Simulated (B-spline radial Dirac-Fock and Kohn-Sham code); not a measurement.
# Total conversion coefficients of Db against transition energy

Calculated with a radial finite-basis atomic code, using a Dirac-Hartree-Slater potential of the neutral atom with a Latter tail (no hole, which puts coefficients of high multipoles low close above an edge), finite nucleus with surface currents. Subshells within 1 keV of threshold and pair formation are left out.

```csv
energy (keV),E1,E4,E5,M1,M4,M5
11.6,12.4,8.81e+10,2.12e+13,2790,8.28e+11,2.33e+14
15.2,6.11,9.04e+09,1.60e+12,1250,8.30e+10,1.53e+13
16.8,4.70,3.93e+09,6.18e+11,925,3.57e+10,5.68e+12
19.7,3.10,1.06e+09,1.38e+11,575,9.41e+09,1.19e+12
20,2.98,9.33e+08,1.20e+11,550,8.30e+09,1.02e+12
29,2.57,5.05e+07,3.84e+09,184,7.03e+08,3.36e+10
33.8,2.78,1.68e+07,9.62e+08,446,2.14e+08,8.58e+09
49.1,1.09,1.26e+06,3.82e+07,148,1.24e+07,3.38e+08
50,1.04,1.11e+06,3.29e+07,140,1.08e+07,2.90e+08
65.2,0.532,193000,3.87e+06,64.4,1.52e+06,3.16e+07
66.9,0.498,163000,3.17e+06,59.7,1.26e+06,2.56e+07
100,0.181,12700,156000,18.5,72600,1.02e+06
128,0.0980,2770,27200,9.04,13600,152000
158,0.0586,781,6460,4.94,3430,31500
165,0.187,604,4830,17.9,2610,22900
200,0.124,197,1360,10.4,803,5800
297,0.0550,22.1,114,3.41,92.1,424
337,0.0429,11.5,54.2,2.40,49.5,197
370,0.0358,7.21,31.7,1.85,32.0,115
393,0.0319,5.38,22.6,1.57,24.3,82.0
500,0.0204,1.79,6.29,0.806,8.66,23.3
522,0.0189,1.49,5.07,0.716,7.27,18.8
649,0.0129,0.625,1.81,0.394,3.13,6.87
1000,0.00626,0.149,0.323,0.120,0.696,1.21
1050,0.00578,0.129,0.273,0.105,0.594,1.01
1350,0.00385,0.0656,0.123,0.0525,0.274,0.425
1610,0.00290,0.0425,0.0743,0.0321,0.164,0.242
2000,0.00204,0.0257,0.0421,0.0173,0.0897,0.126
```

Q: How fast do they fall between 1350 and 2000 keV?

A: As powers of the energy: E1 E^-1.61, E4 E^-2.38, E5 E^-2.72, M1 E^-2.82, M4 E^-2.84, M5 E^-3.08. Within one type (E or M) the higher multipoles fall faster.
